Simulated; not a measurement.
Input (MP2/def2-TZVP):

Input:
```yaml
crystal:
  periodic: [false, false, false]
  atoms:
    - {symbol: F, position_ang: [-0.00000000, -0.00000000, -2.39460935]}
    - {symbol: Be, position_ang: [-0.00000000, -0.00000000, -1.02112806]}
    - {symbol: Be, position_ang: [0.00000000, 0.00000000, 1.02112806]}
    - {symbol: F, position_ang: [0.00000000, 0.00000000, 2.39460935]}
basis:
  gaussian:
    orbitals: def2-TZVP
magnetization: {spin_polarized: false}
correlation: {method: mp2, electrons: outside_noble_gas}
relax: {f_tol: 0.003, max_steps: 100}
```

End of the output:

```
the calculation of the forces begins
relax step   3: F+E_penalty+E_count = -6230.86522873 eV  Δ(F+E_penalty+E_count) = -8.457e-4 eV  max|allowed force component| = 2.442e-2 eV/Å  Δτ_max = 0.0040 Å  (37 SCF iters, accepted)
these checks for a lower state are left out or cut short: starts, cluster_reference, orbital_swaps, neighbouring_geometries, increment
integrals: 0.04 GiB planned
776 factors; integrals over basis functions are off by at most 2.6e-4 eV
mean field: 0.16 GiB planned
mean field -6215.23637837 eV, -228.4057240666 hartree, gradient 9.9e-6 eV, S^2 0.000000; 0 other end points of the search recorded, 0 dependent functions left out
4 core orbitals not correlated
reference -6215.23637837 eV, -228.4057240666 hartree; 9, 9 occupied and 87, 87 virtual orbitals, 776 factors
densities: 0.16 GiB planned
second order -15.62886526 eV of doubles, -0.00000000 eV of singles
the calculation of the forces begins
relax step   4: F+E_penalty+E_count = -6230.86524363 eV  Δ(F+E_penalty+E_count) = -1.489e-5 eV  max|allowed force component| = 1.500e-4 eV/Å  Δτ_max = 0.0005 Å  (24 SCF iters, accepted)
these checks for a lower state are left out or cut short: cluster_reference
integrals: 0.04 GiB planned
776 factors; integrals over basis functions are off by at most 2.6e-4 eV
mean field: 0.16 GiB planned
mean field -6215.23637837 eV, -228.4057240666 hartree, gradient 9.9e-6 eV, S^2 0.000000; 1 other end points of the search recorded, 0 dependent functions left out
4 core orbitals not correlated
reference -6215.23637837 eV, -228.4057240666 hartree; 9, 9 occupied and 87, 87 virtual orbitals, 776 factors
densities: 0.16 GiB planned
second order -15.62886526 eV of doubles, -0.00000000 eV of singles
the calculation of the forces begins
Total energy: -6230.86524363 eV, -228.9800742712 hartree
Atom 0 at     0.000000     0.000000    -2.420018 Å, force     0.000000     0.000000    -0.000109 eV/Å
Atom 1 at    -0.000000    -0.000000    -1.037941 Å, force    -0.000000    -0.000000     0.000150 eV/Å
Atom 2 at    -0.000000    -0.000000     1.037941 Å, force    -0.000000    -0.000000    -0.000150 eV/Å
Atom 3 at     0.000000     0.000000     2.420018 Å, force     0.000000     0.000000     0.000109 eV/Å
Dipole moment:     0.000000    -0.000000    -0.000000 e Å
Checks for a lower state left out: cluster_reference
```
